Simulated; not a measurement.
The numbers below are computed, except where a source is named.
All-electron atom: Ra46+ in [Kr] 4d6. Code: a radial shooting solver on a logarithmic mesh with Libxc functionals. Model: Dirac Kohn-Sham, PBE, spin-unpolarised, spherical densities, point nucleus; open shells are shared between the two j in proportion to 2j + 1.

Radial electron density D(r) = 4 pi r^2 rho(r):

r (bohr)  D(r) (e/bohr)
0.00092           16.40
0.001037          19.31
0.00117           22.66
0.001319          26.53
0.001487          30.94
0.001676          35.96
0.00189           41.60
0.002131          47.91
0.002403          54.87
0.002709          62.46
0.003055          70.62
0.003444          79.23
0.003852          87.53
0.004343          96.50
0.004897          105.3
0.005521          113.5
0.006225          120.8
0.007019          126.7
0.007914          131.0
0.008923          133.2
0.01006           133.4
0.01134           131.6
0.01279           128.2
0.01442           124.1
0.01626           120.2
0.01833           117.9
0.02067           118.2
0.0233            122.2
0.02628           129.9
0.02963           140.4
0.0334            152.0
0.03766           162.0
0.04246           167.6
0.04788           167.0
0.05398           160.0
0.06086           149.0
0.06862           138.2
0.07737           132.3
0.08724           134.0
0.09836           142.3
0.1109            151.7
0.125             154.7
0.141             145.5
0.159             124.2
0.1778            99.02
0.2005            75.57
0.226             62.84
0.2548            61.08
0.2873            63.70
0.324             62.38
0.3653            53.03
0.4118            37.80
0.4643            22.18
0.5236            10.57
0.5903            4.022
0.6656            1.198
0.7504           0.2719
0.8461          0.04566
0.954          0.005489
1.076         0.0004547

D(r) has 4 maxima, at r = 0.00959, 0.0446, 0.122, 0.299 bohr, and minima at 0.0192, 0.0799, 0.245 bohr, inside which lie 2.05, 10.98, 29.31 electrons.

Time and hardware: the calculation behind this needed 0.12 s on one thread (processor not recorded).
